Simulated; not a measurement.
The gradient vanishes at this geometry of BH(SiH3)2.

```xyz
10

B     -0.5484     0.0000     0.6125
H     -1.4065     0.0000     1.4472
Si    -1.1554     0.0000    -1.3028
H     -0.0511     0.0000    -2.2998
H     -2.0012    -1.2057    -1.5422
H     -2.0012     1.2057    -1.5422
Si     1.3961     0.0000     1.1030
H      1.7087     0.0000     2.5574
H      2.0296    -1.2011     0.4836
H      2.0296     1.2011     0.4836
```
Charge 0, spin multiplicity 1.

Q: Minimum or saddle, according to PBE0-D3(BJ)/def2-TZVP, restricted as run?

A: First-order saddle, 72i cm⁻¹. Harmonic wavenumbers (cm⁻¹): 72i, 34, 125, 356, 447, 449, 501, 674, 729, 746, 852, 886 (the lowest ones). The lowest imaginary mode moves mainly H10, H9, H8, H2, H5. Stepping along it and relaxing lowers the energy by 0.008 eV: the bonds are kept, in a shape that is trigonal planar (that point against this one: another conformation, H–Si–B–Si torsions 24/25/92/93/150° against 0/58/121/180°), and the point group is then C2 (minimum). The finite-difference Hessian keeps the D3 coordination weights fixed.
